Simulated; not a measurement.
The numbers below are computed, except where a source is named.
All-electron atom: the astatine ion At13+ in [Kr] 4d10 4f14 5p6 5d6 (not the ground configuration).

Level of theory: Dirac Kohn-Sham, BLYP, spin-unpolarised, spherical densities, finite nucleus; open shells are shared between the two j in proportion to 2j + 1; Fermi nuclear charge, rms radius 5.5391 fm (a radial shooting solver on a logarithmic mesh with Libxc functionals).

Energy parts (eV):
part                       energy
total                  -621969.03
kinetic                 733345.73
electron-nucleus      -1563895.55
Hartree                 219664.81
exchange-correlation    -11084.03

Orbitals (lengths in bohr, moments of r in powers of bohr; <r^-3> diverges for s and p1/2; r(max) is where P^2 peaks; r(90%) holds 90 % of the orbital's charge):
orbital  occ.  eigenvalue (eV)  r(90%)    r(max)  <r^-3>   <1/r>
1s1/2       2        -95935.03  0.0281  0.009301       -   107.1
2s1/2       2        -17582.77   0.100   0.05456       -   26.67
2p1/2       2        -16928.82  0.0872   0.03964       -   26.64
2p3/2       4        -14327.92  0.0995   0.04770   26580   20.81
3s1/2       2        -4475.852   0.244    0.1536       -   9.769
3p1/2       2        -4177.442   0.235    0.1427       -   9.684
3p3/2       4        -3590.854   0.259    0.1589    6375   8.152
3d3/2       4        -3101.530   0.233    0.1230    1125   8.054
3d5/2       6        -2978.099   0.239    0.1274   902.6   7.722
4s1/2       2        -1239.877   0.520    0.3438       -   4.170
4p1/2       2        -1108.430   0.526    0.3406       -   4.063
4p3/2       4        -961.3426   0.575    0.3729    1610   3.535
4d3/2       4        -747.2771   0.592    0.3625   261.1   3.347
4d5/2       6        -719.7322   0.607    0.3722   204.6   3.232
4f5/2       6        -440.4437   0.641    0.3240   47.42   2.932
4f7/2       8        -433.8080   0.650    0.3283   44.82   2.889
5s1/2       0        -415.4319    1.07    0.7255       -   1.842
5p1/2       2        -366.1996    1.13    0.7508       -   1.743
5p3/2       4        -331.9493    1.22    0.8167   379.1   1.565
5d3/2     2.4        -257.1305    1.37    0.8887   53.17   1.385
5d5/2     3.6        -251.5560    1.40    0.9091   41.89   1.349
6p1/2       0        -177.8121    2.13     1.509       -  0.8844
6p3/2       0        -167.0276    2.26     1.618   122.0  0.8188

The highest occupied level is 5d5/2 at -251.56 eV. The configuration is held as typed, so some empty levels lie below it. The electron density at the nucleus is 3.498e+06 e/bohr^3.

Run time: the calculation behind this took 0.21 s on one thread (processor not recorded).
